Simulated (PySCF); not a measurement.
Ga(Me)(Vi)(OEt), SMILES [Ga]([CH]=C)([O]CC)[CH3], singlet (GFN2-xTB optimised geometry):

```
18

Ga    -0.409     0.064     0.000
C     -1.107     1.979     0.000
H     -1.399     2.283    -1.007
H     -0.308     2.636     0.345
H     -1.974     2.087     0.653
C     -1.453    -1.689    -0.009
C     -2.777    -1.691    -0.047
H     -0.916    -2.636     0.014
H     -3.363    -2.602    -0.055
H     -3.345    -0.771    -0.071
O      1.330     0.064     0.000
C      2.562    -0.608    -0.017
C      2.393    -2.123    -0.026
H      3.118    -0.293    -0.910
H      3.136    -0.305     0.869
H      1.824    -2.419    -0.907
H      3.363    -2.613    -0.041
H      1.847    -2.432     0.865
```

Level of theory: PySCF with CAM-B3LYP/def2-SVP.

**Question.** What are the frontier orbital energies and the dipole moment?

**Answer.** HOMO-2 -9.37 eV, HOMO-1 -8.86 eV, HOMO -8.33 eV, LUMO 0.27 eV, LUMO+1 1.65 eV; dipole moment 0.75 D.

On the same geometry PySCF with PBE/def2-SVP gives HOMO-2 -6.70 eV, HOMO-1 -6.04 eV, HOMO -5.61 eV, LUMO -1.61 eV, LUMO+1 -0.16 eV; dipole moment 0.62 D.

Meta-Löwdin charges at CAM-B3LYP/def2-SVP: Ga1 0.66, C2 -0.50, H3 0.11, H4 0.11, H5 0.10, C6 -0.29, C7 -0.18, H8 0.10, H9 0.10, H10 0.09, O11 -0.56, C12 0.07, C13 -0.29, H14 0.09, H15 0.09, H16 0.09, H17 0.10, H18 0.09.
